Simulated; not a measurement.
Geometry (Å), basis def2-TZVPP:
```xyz
2

Cs     0.00000     0.00000    -0.73609
Cl     0.00000     0.00000     2.38145
```

Output of a run of the program:

```
Functional definition: HF
integrals: 0.01 GiB planned
258 factors; integrals over basis functions are off by at most 1.4e0 eV
232 factors; integrals over basis functions are off by at most 7.9e-1 eV
mean field: 0.11 GiB planned
mean field evaluation 1: about -13046.4075 eV, gradient 8.2e0 eV
mean field evaluation 2: about -13046.7860 eV, gradient 4.1e0 eV
mean field evaluation 4: about -13046.8885 eV, gradient 4.1e-1 eV
mean field evaluation 8: about -13046.8972 eV, gradient 1.4e-6 eV
mean field evaluation 16: about -13046.8182 eV, gradient 2.2e0 eV
mean field evaluation 32: about -13046.0933 eV, gradient 6.9e-1 eV
mean field -13046.89720999 eV, -479.4646289625 hartree, gradient 1.4e-6 eV, S^2 0.750133; 9 other end points of the search recorded, 0 dependent functions left out
9 core orbitals not correlated, not the lowest: weight in the atoms' cores, before any rotation towards them, 0.974 or more for the frozen orbitals, at most 0.017 for the correlated occupied ones
reference -13046.89720999 eV, -479.4646289625 hartree; 5, 4 occupied and 64, 65 virtual orbitals, 232 factors
second order -5.43905788 eV of doubles, -0.00000000 eV of singles
Total energy: -13052.33626786 eV, -479.6645106527 hartree
```

Task: Write an input that produces this run.

Result: This is not unique; one that fits is 
Input:
```yaml
crystal:
  periodic: [false, false, false]
  atoms:
    - {symbol: Cs, position_ang: [-0.00000000, -0.00000000, -0.73608574]}
    - {symbol: Cl, position_ang: [0.00000000, 0.00000000, 2.38145385]}
basis:
  gaussian:
    orbitals: def2-TZVPP
    fitting: {mean_field: def2-universal-jkfit, correlation: def2-TZVPP-RIFIT.json}
total_charge: -1
magnetization: {spin_polarized: true, initial_magnetization: 1}
correlation: {method: mp2, electrons: outside_noble_gas}
```
A basis named .json is the Basis Set Exchange file of that set.
